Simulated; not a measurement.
Reactions of C$_{2}$H$_{6}$BClOSi (`C=C[SiH2]B(O)Cl`).

Calculated with an electronic-structure code (gas phase, PBE0-D4/def2-TZVP geometries, no zero-point term in ΔE). CBS: MP2 limit from def2 TZ/QZ plus the TZ coupled-cluster correction, frozen cores. This one scheme is used for every species. DFT in def2-TZVPP. Each species was taken in one conformer, which may not be the lowest.

```
                                                               reaction  B2PLYP (kcal/mol)  ωB97M-V (kcal/mol)
          `C=C[SiH2]B(O)Cl` + `O[SiH3]` → `OB(Cl)O[SiH3]` + `C=C[SiH3]`              -37.5               -36.9
      `C=C[SiH2]B(O)Cl` + `F[SiH](F)S` → `C=C[SiH2]S[SiH](F)F` + `OBCl`              -23.2               -24.0
          `C=C[SiH2]B(O)Cl` + `O[SiH2]F` → `C=C[SiH2]O[SiH2]F` + `OBCl`              -34.0               -32.9
                      `C=C[SiH2]B(O)Cl` + NH₃ → `NB(O)Cl` + `C=C[SiH3]`              -32.8               -32.3
`C=C[SiH2]B(O)Cl` + `O=C/C=C\O` → `O[B-]1(Cl)OC=CC=[O+]1` + `C=C[SiH3]`              -33.5               -35.5
                    `C=C[SiH2]B(O)Cl` + `BS` → `BSB(O)Cl` + `C=C[SiH3]`              -14.9               -14.5
      `C=C[SiH2]B(O)Cl` + `O[SiH](F)F` → `C=C[SiH2]O[SiH](F)F` + `OBCl`              -34.3               -33.4
     `C=C[SiH2]B(O)Cl` + `BO[SiH2]F` → `BO[SiH](F)C=C` + `OB([SiH3])Cl`               -5.0                -5.0
                        `C=C[SiH2]B(O)Cl` + NH₃ → `C=C[SiH2]N` + `OBCl`              -19.1               -18.4
```

(1) Give the CCSD(T)/CBS values in the same order. (Estimate.)

Largest T1 diagnostic: 0.018, for `O=C/C=C\O`.

Answers

(1) The calculation gave: -35.8, -23.6, -32.6, -30.6, -33.9, -14.3, -33.2, -4.6, -17.3 kcal/mol.

Wall-clock times of runs on species here (4 to 13 atoms): PBE0-D4/def2-TZVPP single point (21 runs), 0.46 to 6.5 s each on 2 to 8 threads, plus one NVIDIA H100 GPU for 3 of the runs; PBE0-D4/def2-TZVP vibrational analysis (17 runs), 7.5 s to 5.3 min each on 2 to 8 threads, plus one NVIDIA H100 GPU for one of the runs. They ran on various AMD EPYC, Arm Neoverse and Intel Xeon processors (where recorded). Some hosts and some GPUs were shared, and the program was a development build.
